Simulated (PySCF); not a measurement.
Several molecules and their computed UV-vis stick spectra, shuffled. Computed with TDDFT PBE0/def2-SVPD, vertical, gas phase, core orbitals frozen in the response in PySCF 2.14.0, density-fitted response routines. Geometries: GFN2-xTB; one conformer of each isolated species. Triplets are in the Tamm–Dancoff approximation.

A. `N#C[SiH2]SC[SiH3]`
B. `CNC(=O)CCCCl`
C. `CCNC(=O)CCCl`
D. `COC(=O)[SiH](O)O`
E. `C(OC)(CCCl)=O`

Lowest singlet levels (six at most, fewer where fewer were computed) with oscillator strengths:

1. 210 nm (f 0.001); 186 nm (f 0.001); 180 nm (f 0.002); 172 nm (f 0.168); 171 nm (f 0.003); 168 nm (f 0.014); T1 5.40 eV
2. 216 nm (f 0.002); 188 nm (f 0.001); 187 nm (f 0.063); 181 nm (f 0.004); 178 nm (f 0.007); 170 nm (f 0.069); T1 5.21 eV
3. 247 nm (f 0.005); 178 nm (f 0.012); 177 nm (f 0.019); 172 nm (f 0.013); 167 nm (f 0.029); 161 nm (f 0.011); T1 4.30 eV
4. 206 nm (f 0.000); 167 nm (f 0.006); 166 nm (f 0.001); 164 nm (f 0.000); 163 nm (f 0.001); 161 nm (f 0.015); T1 5.46 eV
5. 250 nm (f 0.009); 229 nm (f 0.006); 208 nm (f 0.005); 193 nm (f 0.001); 192 nm (f 0.020); 183 nm (f 0.031); T1 4.66 eV

Question: Match each spectrum to its molecule.

Answer: 1 = B, 2 = C, 3 = D, 4 = E, 5 = A.
- A: S1 at 4.97 eV, HOMO→LUMO (96%); Löwdin shares by element: HOMO sulfur 64%, silicon 14%, carbon 13% or more; LUMO silicon 25% or more, carbon 21% or more, nitrogen 18%, sulfur 16% (atoms not listed hold the other 20%); HOMO -7.31 and LUMO -1.09 eV.
- B: S1 at 5.89 eV, HOMO→LUMO+1 (58%), HOMO→LUMO (19%), HOMO-1→LUMO+1 (9%); Löwdin shares by element: HOMO (one of a set within 0.03 eV) oxygen 59%, carbon 18% or more, nitrogen 11%; LUMO carbon 36% or more, hydrogen 11% or more (atoms not listed hold the other 53%); HOMO -7.53 and LUMO 0.40 eV.
- C: S1 at 5.74 eV, HOMO→LUMO (33%), HOMO-1→LUMO (25%), HOMO→LUMO+2 (10%); Löwdin shares by element: HOMO oxygen 45%, nitrogen 24%, carbon 13% or more (atoms not listed hold the other 18%); LUMO carbon 25% or more, chlorine 22%, oxygen 10% (atoms not listed hold the other 42%); HOMO -7.31 and LUMO 0.23 eV.
- D: S1 at 5.02 eV, HOMO→LUMO (93%); Löwdin shares by element: HOMO oxygen 56% or more, carbon 14% or more, silicon 11% (atoms not listed hold the other 18%); LUMO oxygen 37% or more, carbon 31% or more, silicon 16% (atoms not listed hold the other 16%); HOMO -7.77 and LUMO -0.77 eV.
- E: S1 at 6.02 eV, HOMO→LUMO (78%), HOMO-2→LUMO (21%); Löwdin shares by element: HOMO oxygen 44% or more, chlorine 27%, carbon 16% or more; LUMO carbon 46% or more, oxygen 44%; HOMO -8.34 and LUMO -0.06 eV; point group Cs, 2 of its 6 listed states under f = 0.0005.
B and C have S1 within 0.15 eV of each other; their strongest listed levels stand at 7.20 eV (f 0.168) and 7.31 eV (f 0.069).
A and D have S1 within 0.06 eV of each other; their strongest listed levels stand at 6.78 eV (f 0.031) and 7.42 eV (f 0.029).
B and E have S1 within 0.13 eV of each other; their strongest listed levels stand at 7.20 eV (f 0.168) and 7.69 eV (f 0.015).

Run times: 5 timed runs behind this (TDDFT PBE0/def2-SVPD; inputs of 13 to 18 atoms) took 32 s to 2.1 min of wall time each (median 84 s), on one thread of various Arm Neoverse and Intel Xeon processors. The hosts were shared with other jobs, which can slow a run.
